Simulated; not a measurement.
## One elementary step

Start structure (CH$_{8}$GaN, singlet), relaxed at PBE0-D4/def2-TZVP:

Ga1  (-1.664, -0.118, -0.087)
H2  (-1.513, -1.512, -0.824)
H3  (-1.697, 1.186, -0.985)
H4  (-2.434, -0.088, 1.296)
H5  (0.490, -0.708, 1.286)
N6  (0.332, 0.061, 0.644)
C7  (1.345, 0.067, -0.417)
H8  (0.380, 0.913, 1.191)
H9  (1.258, -0.856, -0.989)
H10  (1.142, 0.900, -1.090)
H11  (2.362, 0.157, -0.026)
(Å)

The step: CH₅N ([CH3][NH2]) + GaH₃ → CH₆GaN ([CH3][NH][GaH2]) + H₂; bonds formed: H2–H5; dative contacts that become bonds: Ga1–N6; bonds broken: Ga1–H2, H5–N6. Program: an electronic-structure code. Basis: def2-TZVPP and def2-QZVPP. Cores are frozen in the correlated methods. Filled d shells of the heavier atoms are correlated. The def2 sets are not built for correlating such inner shells, so the correlated values are less sure here. Extrapolation: Hartree–Fock as exp(−7.88 √X), correlation as X^−2.97. Energies below are by CCSD(T) at an estimated basis limit (MP2 extrapolated from triple and quadruple zeta, plus CCSD(T) − MP2 in triple zeta).

Task: What are the electronic barrier and the energy of the step, from the start structure to the end structure? (Judge from chemistry; the value comes from the calculation.)

Result: The calculation gives: Barrier 40.63 kcal/mol; step energy 16.26 kcal/mol (uphill); reverse barrier, their difference, 24.37 kcal/mol. Barrier and step energy count from the start structure, the reverse barrier from the end structure.

The saddle point: One imaginary mode of 1221i cm⁻¹.
```
  pair  start (Å)  saddle (Å)  end (Å)
Ga1–N6       2.13        1.97     1.82
 H2–H5       3.02        0.97     0.75
Ga1–H2       1.58        1.90     4.28
 H5–N6       1.01        1.45     2.74
```

Zero-point energy (harmonic, PBE0-D4): ZPE is 55.11 kcal/mol at the start and 50.93 kcal/mol at the saddle, so the barrier goes from 40.63 to 36.45 kcal/mol.

First-order rate constant out of the start structure at 498 K by transition-state theory, with harmonic vibrational free energies alone and no tunnelling: ΔA‡ = 37.18 kcal/mol, so k = (kB T/h) exp(−ΔA‡/kB T) ≈ 10^-3 s⁻¹ (an order of magnitude at best: rotation, the number of equivalent paths and anharmonicity are left out).

No T1 diagnostic of these runs exceeds 0.015.

The step is the kind of exchange with an N–H group that builds nitride films in atomic layer and chemical vapour deposition.

Labels in which every atom is bracketed show which atoms are joined, not bond orders.

For scale, one of the runs: CCSD(T)/def2-TZVPP, 222 basis functions, launched by `dft run in.yaml --threads 4 --pin off --events-out ev --progress --plain --max-ram 9574MiB`. Hardware: 4 CPU threads of an Arm Neoverse V2, shared host. Wall time 80 s; peak host memory 3.5 GiB.
